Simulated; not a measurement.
Intended: F2O2W, triplet, at a GFN2-xTB geometry (such geometries of metal compounds can be far from the true shape) (the multiplicity is a formal guess) (core potentials on W), the program with PBE/def2-SVP.

The input:
Input:
```yaml
crystal:
  atoms:
    - {symbol: W, position_ang: [0.08928012, -0.01961338, 0.03048728]}
    - {symbol: O, position_ang: [1.28675522, -0.83646492, -0.90891552]}
    - {symbol: O, position_ang: [0.70512119, 0.39888230, 1.58909943]}
    - {symbol: F, position_ang: [-1.13649984, 1.41021637, -0.03656426]}
    - {symbol: F, position_ang: [-1.36813798, -0.85998847, -0.81871689]}
basis:
  gaussian:
    orbitals: def2-SVP
hamiltonian:
  xc: pbe
magnetization: {spin_polarized: true, initial_magnetization: 2}
```

Output, abridged:

```
Error: YAML parse error: error: line 2 column 3: crystal: missing field `lattice` (a structure is typed as `lattice` and `atoms`, a molecule's as `atoms` in Å alone, or read from a run's directory, `checkpoint`)
 --> <input>:2:3
  |
1 | crystal:
2 |   atoms:
  |   ^ crystal: missing field `lattice` (a structure is typed as `lattice` and `atoms`, a molecule's as `atoms` in Å alone, or read from a run's directory, `checkpoint`)
3 |     - {symbol: W, position_ang: [0.08928012, -0.01961338, 0.0304872…
4 |     - {symbol: O, position_ang: [1.28675522, -0.83646492, -0.908915…
  |
```

**Question.** Find the mistake and give the fix.

**Answer.** periodic was left out. The program stops before any SCF cycle: `Error: YAML parse error: error: line 2 column 3: crystal: missing field 'lattice' (a structure is typed as 'lattice' and 'atoms', a molecule's as 'atoms' in Å alone, or read from a run's directory, 'checkpoint')`. Mend: periodic: [false, false, false].
```diff
 crystal:
+  periodic: [false, false, false]
   atoms:
```
The mended run converges to -416.73822 Eh.
